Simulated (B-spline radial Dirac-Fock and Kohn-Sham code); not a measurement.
Z = 88 (radium), transition energy 775 keV. The computed values come from a radial B-spline solver: a Dirac-Hartree-Slater potential of the neutral atom with a Latter tail (no hole, which puts coefficients of high multipoles low close above an edge), finite nucleus with surface currents. Subshells that would emit electrons below 1 keV are left out.

Problem. A pure transition shows α(K) = 0.0450, L1/L2 = 9.00 and L1/L3 = 183. What is its multipolarity?
A. M4
B. E2
C. M1
D. E4
E. M2
F. E3
G. E1
H. M3

Solution. C. For comparison, α(K), L1/L2, L1/L3 are E1 0.00418, 8.17, 14.6; E2 0.0111, 1.89, 7.73; E3 0.0254, 0.929, 5.95; E4 0.0534, 0.627, 4.77; M2 0.107, 6.76, 50.0; M3 0.203, 4.95, 13.1; M4 0.373, 3.85, 5.51.
